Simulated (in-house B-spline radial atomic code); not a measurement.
RPA and G0W0 for neutral moscovium, [Rn] 5f14 6d10 7s2 7p3, highest spin, as one setting changes: the radius of a hard wall (bohr). Start: Hartree-Fock. A dash marks a level of low quasi-particle weight. Computed with an all-electron radial atomic-structure program (B-spline basis): all electrons, scalar-relativistic (spin-free one-electron X2C), finite nucleus, each spin shell either full or empty, empty states to l = 9 with an (l + 1/2)⁻⁴ tail; G0W0 by contour deformation at full frequency.

Without the two-electron picture change, the correlation of inner shells comes somewhat too large for so heavy an element.

Spin-orbit coupling, left out, splits p levels strongly here.

```
radius of a hard wall (bohr)  mean-field level (eV)  G0W0 level (eV)  RPA correlation (Eh)
                         2.5                  56.72      7p up 55.44               -10.863
                           3                 21.701     7p up 20.734               -10.782
                         3.5                  6.849      7p up 6.043                -10.74
                           4                      ?                ?                     ?
                           5                      ?                ?                     ?
                           6                 -7.148     7p up -7.767               -10.683
                           8                 -7.980     7p up -8.519               -10.676
                          12                 -8.112     7p up -8.599               -10.672
```

Task: What belongs in the row for 4?

Result: mean-field level (eV): -0.081; G0W0 level (eV): 7p up -0.812; RPA correlation (Eh): -10.716.

Task: What belongs in the row for 5?

Result: mean-field level (eV): -5.462; G0W0 level (eV): 7p up -6.127; RPA correlation (Eh): -10.693.

Timing: 7 timed runs behind this took 10 to 14 s of wall time each (median 12 s), on one thread of Arm Neoverse V1. The hosts were shared with other jobs.
